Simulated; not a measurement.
The numbers below are computed, except where a source is named.
Species: Np+. Configuration: [Rn] 5f4 7s2 (not the ground configuration). Code: a radial shooting solver on a logarithmic mesh with Libxc functionals. Model: scalar-relativistic Kohn-Sham, PBE, spin-unpolarised, spherical densities, point nucleus.

Radial electron density D(r) = 4 pi r^2 rho(r):

```
   r/bohr * D(r) (the largest magnitude, 182, reaches the edge; | marks zero)
 0.002621 |                     *
  0.00358 |                           *
 0.004931 |                                  *
 0.006736 |                                       *
 0.009276 |                                        *
  0.01277 |                                     *
  0.01745 |                                   *
  0.02403 |                                        *
  0.03283 |                                                  *
  0.04522 |                                                      *
  0.06177 |                                              *
  0.08507 |                                             *
   0.1162 |                                                     *
     0.16 |                                        *
   0.2204 |                                *
   0.3011 |                                     *
   0.4147 |                      *
   0.5665 |            *
   0.7801 |         *
    1.066 |     *
    1.468 |  *
    2.005 | *
    2.761 |*
    3.803 *
    5.195 *
    7.154 *
    9.774 *
```

D(r) has 4 maxima, at r = 0.00836, 0.0417, 0.116, 0.287 bohr, and minima at 0.0170, 0.0737, 0.205 bohr, inside which lie 1.84, 10.84, 30.09 electrons.

Time and hardware: the run behind this took 0.26 s (wall time) on one thread (processor not recorded).
